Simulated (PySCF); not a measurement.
Unrelated species, one level of theory. Method used: TDDFT PBE0/def2-SVPD, vertical, gas phase, core orbitals frozen in the response in PySCF 2.14.0, density-fitted response routines. Geometries: GFN2-xTB; one conformer of each isolated species. Triplets are in the Tamm–Dancoff approximation. Ions are computed without counter-ions or solvent.

Question: Rank by computed HOMO energy, lowest first.
A. `Clc1cpcpc1`
B. `C[C@H](F)S(=O)(=O)Cl`
C. `[SiH3]Oc1cnc[nH]1`
D. `CC1=NN=C([SiH3])O1`
E. `[SiH3]S`
F. `c1c(C[SiH3])cc[nH+]c1`

Answer: F (-12.13 eV), B (-9.33 eV), D (-7.83 eV), A (-7.66 eV), E (-7.39 eV), C (-6.21 eV).

```csv
SMILES,HOMO (eV),f (S1),S1 (eV),T1 (eV),gap (eV),S1 mainly
[SiH3]Cc1cc[nH+]cc1,-12.13,0.336,5.13,3.90,5.79,H→L (94%)
C[C@H](F)S(=O)(=O)Cl,-9.33,0.005,5.89,5.24,7.50,H→L (97%)
Cc1nnc([SiH3])o1,-7.83,0.000,5.34,4.40,7.03,H→L (99%)
Clc1cpcpc1,-7.66,0.015,3.97,2.93,5.25,H→L (100%)
[SiH3]S,-7.39,0.025,5.85,5.49,7.20,H→L (99%)
[SiH3]Oc1cnc[nH]1,-6.21,0.001,5.00,4.46,6.08,H→L (99%)
```

H and L stand for HOMO and LUMO.

Run times: 6 timed runs behind this (TDDFT PBE0/def2-SVPD; inputs of 6 to 18 atoms) took 1.7 to 74 s of wall time each (median 36 s), on one thread of various Arm Neoverse and Intel Xeon processors (where recorded). Some hosts were shared, so the times are rough.
